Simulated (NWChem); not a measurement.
|  | SMILES | formula | geometry optimised at |
|---|---|---|---|
| A | C1CCCCCCC1 | C8H16 | PBE0/def2-SVP |
| B | [Br][Cs] | CsBr | PBE0-D3(BJ)/def2-TZVP |
| C | CC(C)(C)Cl | C4H9Cl | PBE0/def2-SVP |
| D | [Br][Bi]([Br])[Br] | BiBr3 | PBE0/def2-SVP |

**Question.** Rank by dipole moment, lowest first, as NWChem gives it at B3LYP/def2-SVP; def2 core potentials past Kr. Flexible species stand in one conformer each, which need not be the lowest.

**Answer.** A (0.06 D), C (1.96 D), D (3.49 D), B (10.44 D)
